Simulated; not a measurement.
The numbers below are computed, except where a source is named.
Pu59+, 35 electrons, occupied as [Ar] 3d10 4s2 4p5.

Level of theory: scalar-relativistic Kohn-Sham, PBEsol, spin-polarised, spherical densities, finite nucleus; open shells are filled with parallel spins first (spin-orbit coupling, left out, can overturn this in heavy ions); Fermi nuclear charge, rms radius 5.8948 fm (a radial shooting solver on a logarithmic mesh with Libxc functionals).

Energy parts (eV):
total: -726776.06
kinetic: 874698.07
electron-nucleus: -1716837.65
Hartree: 124730.20
exchange-correlation: -9366.68

Orbitals (lengths in bohr, moments of r in powers of bohr; r(max) is where P^2 peaks; r(90%) holds 90 % of the orbital's charge):
orbital	occ.	eigenvalue (eV)	r(max)	<r>	<1/r>	r(90%)
1s up	1	-125596.7	0.007820	0.01323	127.4	0.0246
1s down	1	-125595.1	0.007820	0.01323	127.4	0.0246
2s up	1	-26465.92	0.04672	0.05544	30.09	0.0867
2s down	1	-26465.02	0.04672	0.05544	30.09	0.0867
2p up	3	-22444.27	0.04013	0.05192	24.86	0.0850
2p down	3	-22442.98	0.04013	0.05192	24.85	0.0850
3s up	1	-9144.820	0.1315	0.1412	11.25	0.207
3s down	1	-9143.557	0.1315	0.1412	11.25	0.207
3p up	3	-8021.902	0.1343	0.1450	9.791	0.216
3p down	3	-8020.484	0.1343	0.1450	9.791	0.216
3d up	5	-7113.670	0.1094	0.1314	9.060	0.202
3d down	5	-7112.346	0.1094	0.1314	9.061	0.202
4s up	1	-4394.639	0.2779	0.2810	5.462	0.397
4s down	1	-4389.146	0.2779	0.2810	5.463	0.398
4p up	3	-3976.946	0.2920	0.2942	4.912	0.419
4p down	2	-3971.429	0.2919	0.2942	4.912	0.419

The highest occupied level is 4p down at -3971.4 eV. Summed over all electrons, <r^2> = 1.088 bohr^2, which gives a Langevin (diamagnetic) susceptibility term of -0.862 x 10^-6 cm^3/mol. The density falls to 0.001 e/bohr^3 at r = 0.77 bohr.

Cost: the run behind this took 0.16 s (wall time) on one thread (processor not recorded).
